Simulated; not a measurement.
Species: CH3BF, SMILES `C[B-]F` (charge -1, multiplicity 1).

Problem. Give a relaxed geometry from B3LYP-D3(BJ)/def2-TZVPD.

Solution. Several could match; the one computed here: the end point of this relaxation (other conformers can exist; outside a Z-matrix the atoms follow the SMILES, hydrogens last).
Z-matrix (Å, degrees):
```
C
H 1 1.0901
H 1 1.1052 2 108.66
H 1 1.1054 2 108.88 3 116.44
B 1 1.6078 2 114.03 3 -121.34
F 5 1.3804 1 107.97 2 -178.63
```
